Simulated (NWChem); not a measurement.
```
         SMILES           formula       geometry optimised at
-  ------------  ----------------  --------------------------
A  O=C[O][GeH3]           CH4GeO2  B3LYP/6-31G* (spherical d)
B  C[Si](O)(F)F          CH4F2OSi  B3LYP/6-31G* (spherical d)
C      CC(C)C#N             C4H7N  B3LYP/6-31G* (spherical d)
D  C[O][Ge][OH]  CH4GeO2, singlet  B3LYP/6-31G* (spherical d)
```

### Question
Rank by dipole moment, lowest first, as NWChem gives it at PBE/def2-TZVP. Flexible species stand in one conformer each, which need not be the lowest.

### Answer
B (1.05 D), D (1.49 D), A (1.74 D), C (4.08 D)
